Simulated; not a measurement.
Reactions of CH₈O₂Si₂ (`OC(O)[SiH2][SiH3]`).

Calculated with an electronic-structure code (gas phase, PBE0-D4/def2-TZVP geometries, no zero-point term in ΔE). CCSD(T)/CBS is the MP2 limit (def2-TZVPP, def2-QZVPP) plus CCSD(T) − MP2 in def2-TZVPP, frozen cores. This one scheme is used for every species, atoms too. Functionals use def2-TZVPP. No spin–orbit coupling; open shells (•) take unrestricted orbitals. Spin–orbit coupling would lower the free atoms: a little for C, O, Si. For Mg, Se outer-core shells are correlated without core-valence functions, so the limit isn't a true one: a few kJ/mol of doubt a bond, and 10 to 20 or more in all where bonds break to atoms. Scalar relativity is left out up to krypton. Each species was taken in one conformer, which may not be the lowest.

```json
{"reaction": "`OC(O)[SiH2][SiH3]` + H₂Se → `[SiH3][SiH2][SeH]` + `OCO`", "B2PLYP (kcal/mol)": "-22.1", "PBE-D4 (kcal/mol)": "-21.1", "CCSD(T)/CBS(def2) (kcal/mol)": "-22.4"}
{"reaction": "`OC(O)[SiH2][SiH3]` + `NCF` → `FCN[SiH3]` + `OC(O)[SiH3]`", "B2PLYP (kcal/mol)": "-9.8", "PBE-D4 (kcal/mol)": "-4.2", "CCSD(T)/CBS(def2) (kcal/mol)": "-9.0"}
{"reaction": "`OC(O)[SiH2][SiH3]` + `[OH][Mg][Cl]` → `[SiH3][O][Mg][Cl]` + `OC(O)[SiH3]`", "B2PLYP (kcal/mol)": "-29.6", "PBE-D4 (kcal/mol)": "-21.8", "CCSD(T)/CBS(def2) (kcal/mol)": "-28.5"}
{"reaction": "`OC(O)[SiH2][SiH3]` + CH₄ → `C[SiH2]C(O)O` + SiH₄", "B2PLYP (kcal/mol)": "0.8", "PBE-D4 (kcal/mol)": "4.3", "CCSD(T)/CBS(def2) (kcal/mol)": "1.2"}
{"reaction": "`OC(O)[SiH2][SiH3]` + H₂O → `O[SiH2]C(O)O` + SiH₄", "B2PLYP (kcal/mol)": "-24.5", "PBE-D4 (kcal/mol)": "-17.4", "CCSD(T)/CBS(def2) (kcal/mol)": "-21.9"}
{"reaction": "`OC(O)[SiH2][SiH3]` → `CO[SiH2]O[SiH3]`", "B2PLYP (kcal/mol)": "-91.3", "PBE-D4 (kcal/mol)": "-76.0", "CCSD(T)/CBS(def2) (kcal/mol)": "-89.7"}
{"reaction": "`OC(O)[SiH2][SiH3]` + `COB(C)O` → `COB(C)O[SiH3]` + `OC(O)[SiH3]`", "B2PLYP (kcal/mol)": "-21.6", "PBE-D4 (kcal/mol)": "-14.3", "CCSD(T)/CBS(def2) (kcal/mol)": "-20.6"}
{"reaction": "`OC(O)[SiH2][SiH3]` → C• + 8 H• + 2 O• + 2 Si•", "B2PLYP (kcal/mol)": "1019.1", "PBE-D4 (kcal/mol)": "1044.8", "CCSD(T)/CBS(def2) (kcal/mol)": "1037.1"}
{"reaction": "`OC(O)[SiH2][SiH3]` → `O[SiH2]C[SiH2]O`", "B2PLYP (kcal/mol)": "-88.0", "PBE-D4 (kcal/mol)": "-77.8", "CCSD(T)/CBS(def2) (kcal/mol)": "-88.9"}
{"reaction": "`OC(O)[SiH2][SiH3]` + H–F → `OC(O)F` + `[SiH3][SiH3]`", "B2PLYP (kcal/mol)": "-3.7", "PBE-D4 (kcal/mol)": "-1.6", "CCSD(T)/CBS(def2) (kcal/mol)": "-0.1"}
```

Largest T1 diagnostic: 0.013, for `OC(O)[SiH2][SiH3]`.

Wall-clock times of runs on species here (2 to 15 atoms): PBE-D4/def2-TZVPP single point (21 runs), 0.2 to 15 s each on 2 to 4 threads, plus one NVIDIA H100 GPU for 2 of the runs; CCSD(T)/def2-QZVPP single point (7 runs), 0.75 to 20 s each on 2 to 4 threads, plus one NVIDIA H100 GPU for one of the runs; MP2/def2-QZVPP single point (14 runs), 6 to 41 s each on 2 to 4 threads, plus one NVIDIA H100 GPU for 2 of the runs; PBE0-D4/def2-TZVP vibrational analysis (15 runs), 0.8 s to 3.3 min each on 2 to 4 threads. They ran on various AMD EPYC, Arm Neoverse and Intel Xeon processors (where recorded). Some hosts and some GPUs were shared with other jobs. The program was a development build.
